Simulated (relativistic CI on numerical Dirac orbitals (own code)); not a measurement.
Computed by Dirac-Coulomb-Breit CI, separate exchange-only KLI orbitals for each configuration, model QED, unscaled Slater integrals (own radial code, finite nucleus).

The strongest absorption lines from the ground level of an ion, among the configurations computed and to levels below about 6390 eV (vacuum wavelength in Å, gf): 2.1881 (1.2), 2.1914 (0.74), 2.2071 (1.4), 2.2113 (0.69), 2.2195 (1.9), 2.4027 (1.1), 2.4093 (0.73), 9.4394 (1.6).

Task: Which ion is it?
A. Mt83+
B. Ts91+
C. Md75+
D. Ts93+

Result: B. Ts91+ has 26 electrons and the ground level 3s2 3p6 3d8 3F_4; the strongest line goes to 3s2 3p5 3d8 4s 3G°_5. The pattern of lines fixes the number of electrons, and along that sequence the line energies rise steadily with the charge (about as its square where n changes within one kind of shell, about linearly where n is kept but much faster in heavy ions where fine structure, which grows about as Z⁴, sets the gap, and irregularly where shells cross), which fixes Z. Configurations outside the model, such as inner-shell arrays, can give stronger lines. At this charge energies of transitions that change n are usually good to better than 1 %, and those within a shell (Δn = 0) to a few per cent.

LS names give the leading component of a level, which can be under half, so a name can repeat, a term be missing and a line seem to break the LS rules.

Cost: the run behind this took 0.74 s of wall time on one thread (processor not recorded).
